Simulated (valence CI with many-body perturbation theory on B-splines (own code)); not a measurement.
**Rn80+: electric-dipole lines**

Computed by valence CI with perturbative core correlation (CI+MBPT): four valence electrons over a frozen Dirac-Fock core [He], a basis of 11 s, 11 p, 10 d, 8 f, 5 g, 2 h functions for each j, with the one-electron correlation potential Σ1, the two-electron term Σ2, the three-electron term Σ3, Breit, model QED; selected CI, second order for the rest, scaled by the run's own slope (own B-spline code, finite nucleus).

No measured spectrum was set against this ion. As an estimate, large intervals hold to a few tenths of a per cent, small ones and those within an open d or f shell to about a per cent. Among the levels kept, up to 1100 cm⁻¹ of a level comes from second order outside the variational space, and about a tenth of that is noise between levels of different J, which matters for small intervals.

Lines 201 to 250 of 590 in falling wavelength, among levels below 21711 eV, chosen from the strongest by gf and those to the six lowest levels. Wavelengths and rates use the calculated energies. Electric multipoles are in the length gauge, E1 and E2 with the static RPA response of the core. Weak lines are less certain than strong ones. Lines between different terms over intervals too small for the method are left out, as are lines whose strength nearly cancels. The highest levels of a list are the least certain.

Levels are named by their leading jj configuration (3d3/2^4 stands for four electrons in 3d with j = 3/2), which in mixed levels can hold well under half, so a name can repeat and another be missing. Letters in brackets count levels of one name in rising energy.

```
λ vac (nm)                           Upper                        Lower   A (s⁻¹)  log gf  Branch %
    0.3712  (2s 2p1/2 2p3/2 3d3/2) J=1 [d]       (2s^2 2p1/2 3d3/2) J=1  4.92e+13   -0.52       1.3
    0.3711      (2s 2p1/2 2p3/2 3p1/2) J=0       (2s^2 2p1/2 3p1/2) J=1  6.05e+13   -0.90       5.9
    0.3711  (2s 2p1/2 2p3/2 3p1/2) J=1 [b]       (2s^2 2p1/2 3p1/2) J=1  5.89e+13   -0.44       6.2
    0.3711  (2s 2p1/2 2p3/2 3d3/2) J=3 [c]       (2s^2 2p1/2 3d3/2) J=2  4.88e+13   -0.15      17.5
    0.3711         (2s 2p1/2 2p3/2 3s) J=0          (2s^2 2p1/2 3s) J=1  6.02e+13   -0.91       7.8
    0.3710       (2p1/2^2 2p3/2 3d3/2) J=2       (2s 2p1/2^2 3d3/2) J=2  2.14e+13   -0.65       5.3
    0.3710     (2s 2p1/2 2p3/2 3s) J=1 [b]          (2s^2 2p1/2 3s) J=1  4.57e+13   -0.55       6.1
    0.3709             (2p1/2 2p3/2^3) J=1       (2s 2p1/2 2p3/2^2) J=0  1.40e+13   -1.06      10.7
    0.3709  (2s 2p1/2 2p3/2 3p1/2) J=2 [c]       (2s^2 2p1/2 3p1/2) J=1  5.42e+13   -0.25       8.8
    0.3708  (2s 2p1/2 2p3/2 3p1/2) J=1 [c]       (2s^2 2p1/2 3p1/2) J=0  5.69e+13   -0.45       8.0
    0.3707  (2s 2p1/2 2p3/2 3d5/2) J=2 [c]       (2s^2 2p1/2 3d5/2) J=3  9.24e+12   -1.02       0.2
    0.3706  (2s 2p1/2 2p3/2 3d5/2) J=3 [d]       (2s^2 2p1/2 3d5/2) J=3  5.40e+13   -0.11       1.3
    0.3706     (2s 2p1/2 2p3/2 3s) J=1 [b]          (2s^2 2p1/2 3s) J=0  1.16e+13   -1.14       1.6
    0.3704  (2s 2p1/2 2p3/2 3p3/2) J=0 [b]       (2s^2 2p1/2 3p3/2) J=1  5.87e+13   -0.92      72.3
    0.3704       (2p1/2^2 2p3/2 3d3/2) J=2       (2s 2p1/2^2 3d3/2) J=1  1.94e+13   -0.70       4.8
    0.3704  (2s 2p1/2 2p3/2 3d3/2) J=1 [c]       (2s^2 2p1/2 3d3/2) J=2  5.29e+13   -0.49       5.3
    0.3702          (2p1/2 2p3/2^2 3s) J=0  (2s 2p1/2 2p3/2 3s) J=1 [c]  6.59e+13   -0.87      18.6
    0.3702      (2p1/2 2p3/2^2 3s) J=1 [b]  (2s 2p1/2 2p3/2 3s) J=2 [c]  4.86e+13   -0.52      10.9
    0.3702       (2p1/2^2 2p3/2 3p1/2) J=1       (2s 2p1/2^2 3p1/2) J=0  2.82e+13   -0.76       1.7
    0.3701       (2p1/2^2 2p3/2 3d5/2) J=3       (2s 2p1/2^2 3d5/2) J=2  1.67e+13   -0.62       0.4
    0.3701       (2p1/2^2 2p3/2 3d3/2) J=3       (2s 2p1/2^2 3d3/2) J=2  3.67e+13   -0.28      19.2
    0.3700  (2s 2p1/2 2p3/2 3d5/2) J=2 [c]       (2s^2 2p1/2 3d5/2) J=2  4.51e+13   -0.33       1.1
    0.3700  (2s 2p1/2 2p3/2 3d5/2) J=2 [d]       (2s^2 2p1/2 3d5/2) J=3  4.97e+13   -0.29       1.7
    0.3700       (2p1/2^2 2p3/2 3p1/2) J=1       (2s 2p1/2^2 3p1/2) J=1  1.43e+13   -1.05       0.9
    0.3700       (2p1/2^2 2p3/2 3d5/2) J=2       (2s 2p1/2^2 3d5/2) J=3  9.68e+12   -1.00       0.5
    0.3700       (2p1/2^2 2p3/2 3p1/2) J=2       (2s 2p1/2^2 3p1/2) J=1  4.17e+13   -0.37       2.6
    0.3699     (2s 2p1/2 2p3/2 3s) J=1 [c]          (2s^2 2p1/2 3s) J=1  1.30e+13   -1.10       3.8
    0.3699  (2s 2p1/2 2p3/2 3p3/2) J=2 [d]       (2s^2 2p1/2 3p3/2) J=2  5.05e+13   -0.29      11.5
    0.3699  (2s 2p1/2 2p3/2 3d3/2) J=0 [b]       (2s^2 2p1/2 3d3/2) J=1  5.84e+13   -0.92       1.3
    0.3698  (2s 2p1/2 2p3/2 3d5/2) J=1 [c]       (2s^2 2p1/2 3d5/2) J=2  5.41e+13   -0.48       1.9
    0.3698  (2s 2p1/2 2p3/2 3p3/2) J=1 [c]       (2s^2 2p1/2 3p3/2) J=1  3.84e+13   -0.63       7.9
    0.3698          (2p1/2 2p3/2^2 3s) J=3  (2s 2p1/2 2p3/2 3s) J=2 [b]  8.46e+12   -0.92       3.2
    0.3697     (2s 2p1/2 2p3/2 3s) J=2 [c]          (2s^2 2p1/2 3s) J=1  5.26e+13   -0.27      13.5
    0.3697  (2s 2p1/2 2p3/2 3p3/2) J=1 [c]       (2s^2 2p1/2 3p3/2) J=2  1.73e+13   -0.97       3.6
    0.3696         (2s 2p3/2^2 3s) J=1 [b]          (2s^2 2p3/2 3s) J=1  7.56e+13   -0.33       9.7
    0.3695     (2s 2p1/2 2p3/2 3s) J=1 [c]          (2s^2 2p1/2 3s) J=0  4.26e+13   -0.58      12.5
    0.3695       (2p1/2 2p3/2^2 3p1/2) J=2   (2s 2p1/2 2p3/2 3p1/2) J=3  7.06e+12   -1.14       0.4
    0.3694  (2s 2p1/2 2p3/2 3d5/2) J=2 [d]       (2s^2 2p1/2 3d5/2) J=2  7.50e+12   -1.11       0.3
    0.3693         (2s 2p3/2^2 3s) J=1 [a]          (2s^2 2p3/2 3s) J=2  4.03e+13   -0.61       8.6
    0.3691      (2s 2p3/2^2 3p1/2) J=1 [a]       (2s^2 2p3/2 3p1/2) J=2  1.57e+13   -1.02       1.6
    0.3691      (2s 2p3/2^2 3p1/2) J=1 [b]       (2s^2 2p3/2 3p1/2) J=2  3.75e+13   -0.64       4.0
    0.3691          (2s 2p1/2 2p3/2^2) J=0       (2s^2 2p1/2 2p3/2) J=1  4.48e+13   -1.04      99.8
    0.3690      (2s 2p3/2^2 3p1/2) J=1 [a]       (2s^2 2p3/2 3p1/2) J=1  7.18e+13   -0.36       7.2
    0.3690      (2s 2p3/2^2 3p1/2) J=2 [b]       (2s^2 2p3/2 3p1/2) J=2  7.80e+13   -0.10      12.4
    0.3689  (2s 2p1/2 2p3/2 3p3/2) J=1 [d]       (2s^2 2p1/2 3p3/2) J=1  1.58e+13   -1.01      11.5
    0.3689          (2s 2p3/2^2 3p1/2) J=0       (2s^2 2p3/2 3p1/2) J=1  4.48e+13   -1.04      89.3
    0.3689      (2s 2p3/2^2 3p1/2) J=2 [b]       (2s^2 2p3/2 3p1/2) J=1  8.45e+12   -1.06       1.3
    0.3689      (2p1/2 2p3/2^2 3s) J=1 [b]  (2s 2p1/2 2p3/2 3s) J=1 [b]  2.30e+13   -0.85       5.2
    0.3688  (2s 2p1/2 2p3/2 3p3/2) J=1 [d]       (2s^2 2p1/2 3p3/2) J=2  3.67e+13   -0.65      26.8
    0.3688         (2s 2p3/2^2 3s) J=2 [b]          (2s^2 2p3/2 3s) J=1  1.15e+13   -0.93       4.1
```

(1) How does gf follow from A for the line at 0.3707 nm?

## Answers

(1) gf = 1.4992 × (2J+1)_upper × A / σ², with σ = 26976963 cm⁻¹ and 2J+1 = 5: gf = 0.0952.

Time and hardware: the run behind this took 1.8 min of wall time on one thread of Arm Neoverse V1. The host was shared, so the time is rough.
